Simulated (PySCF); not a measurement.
**Two probes of the same atoms: core binding energy and nuclear shielding**

C4H11ClSi2.
Z-matrix (Å and degrees, PBE0-D3(BJ)/def2-SVP geometry), rows numbered from 1:
```
C 
Si  1  1.8767
C   2  1.9107  1  113.79
Si  3  1.8960  2   87.69  1   119.88
C   4  1.8957  3  111.83  2   111.90
Cl  5  1.7961  4  108.97  3   -51.07
C   4  1.8960  3   92.70  2    -2.87
H   1  1.1011  2  110.67  3   -51.75
H   1  1.1013  2  110.94  3  -171.69
H   1  1.1012  2  110.91  3    68.14
H   2  1.4955  1  110.46  3  -128.30
H   3  1.1013  2  114.20  1     3.27
H   3  1.1005  2  115.52  1  -123.96
H   4  1.4994  3  116.00  2  -123.64
H   5  1.1001  4  112.10  3  -170.08
H   5  1.0998  4  112.20  3    68.02
H   7  1.1010  2  114.52  1    -2.83
H   7  1.1007  2  115.19  1   124.42
```

Binding energies: PySCF, delta-SCF UKS SCAN, pcX-2 on the ionised atom, pcseg-1 elsewhere, spin-free X2C. Shieldings: GIAO KT3/pcSseg-1, non-relativistic, same geometry.

| atom | isotropic shielding (ppm) |
| --- | --- |
| C1 | 181.0 |
| C3 | 185.3 |
| C5 | 145.8 |

What are the C 1s binding energies of these atoms?

```tsv
atom	environment	C 1s (eV)	isotropic shielding (ppm)
C3	sp3 carbon bound to silicon	289.27	185.3
C1	Si-methyl carbon	290.06	181.0
C5	sp3 C–Cl carbon	291.54	145.8
```

Among the listed atoms, is the one with the highest binding energy also the least shielded?

Yes: C5 has both (291.54 eV, 145.8 ppm).

By binding energy: C3 < C1 < C5. By shielding: C5 < C1 < C3.

Of atoms equivalent by bonding only the ionised one is listed; its partners' own values can differ in this conformer. Isolated species at its PBE0-D3(BJ)/def2-SVP geometry (one conformer only).

Of two timed runs behind this (inputs of 18 atoms), the shorter took 33 s of wall time and the longer 81 s, on one thread of Arm Neoverse V2. Among them: KT3/pcSseg-1 NMR shielding, 33 s. The hosts were shared with other jobs, which can slow a run.
